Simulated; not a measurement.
Exchange energies: the exact (Fock) value of the Kohn-Sham orbitals and density-functional approximations, as 100 (|E| - |E exact|)/|E exact|, negative where the magnitude is too small. Species: O+ [He] 2s2 2p3; Cr [Ar] 3d5 4s1; Bk4+ [Rn] 5f7. Method: non-relativistic Kohn-Sham, r2SCAN, spin-polarised, spherical densities, point nucleus; meta-GGA in the generalised Kohn-Sham scheme; computed with a radial shooting solver on a logarithmic mesh with Libxc functionals. Every spin shell is full or empty, so the densities are truly spherical. Functionals are evaluated on that one density, not self-consistently.

functional             O+        Cr      Bk4+
exact (hartree)  -7.90295  -47.6742  -469.316
LDA                -10.43     -6.46     -3.52
PBE                 -0.84     -0.20     -0.36
RPBE                +0.21     +0.19     -0.25
SOGGA               -4.54     -2.76     -1.69
B86b                -0.10     +0.36     -0.04
EV93                +2.78     +0.79     -0.58
TPSS                +0.31     +0.35     -0.49
revTPSS             -0.11     -0.39     -0.91
SCAN                +0.06     +0.49     -0.01
r2SCAN              -0.07     +0.22     -0.24
TASK                -2.56     -2.63     -1.70
MVS                 -0.24     +0.11     +0.03

Run times: 3 timed runs behind this took 0.1 to 0.34 s of wall time each, on one thread (processor not recorded).
